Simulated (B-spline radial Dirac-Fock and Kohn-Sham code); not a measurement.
# Relativistic shifts of the levels of Md⁶²⁺

System: mendelevium as Md⁶²⁺ in the configuration [Kr] 4d3.

Both columns are ΔSCF binding energies of the configuration average from a B-spline atomic structure program: non-relativistic Hartree-Fock with a point nucleus, and Dirac-Fock with a finite nucleus and the Coulomb interaction alone, averaged over the two j levels with weights 2j+1.

```tsv
shell	Hartree-Fock (eV)	Dirac-Fock (eV)	shift (eV)	shift (%)
1s	126277.6	150287.9	+24010.37	+19.01
2s	25464.6	32267.9	+6803.36	+26.72
2p	24802.2	27207.4	+2405.17	+9.70
3s	9190.6	11061.0	+1870.34	+20.35
3p	8874.1	9630.0	+755.87	+8.52
3d	8298.3	8316.9	+18.63	+0.22
4s	4515.5	5182.4	+666.82	+14.77
4p	4357.6	4643.6	+285.94	+6.56
4d	4106.1	4141.9	+35.82	+0.87
```

Relativity binds 1s, 2s, 2p, 3s, 3p, 3d, 4s, 4p, 4d more strongly, among those listed most of all 2s in relative terms.

Values without a named source are computed, but for edge energies of neutral atoms, which are taken from tables.
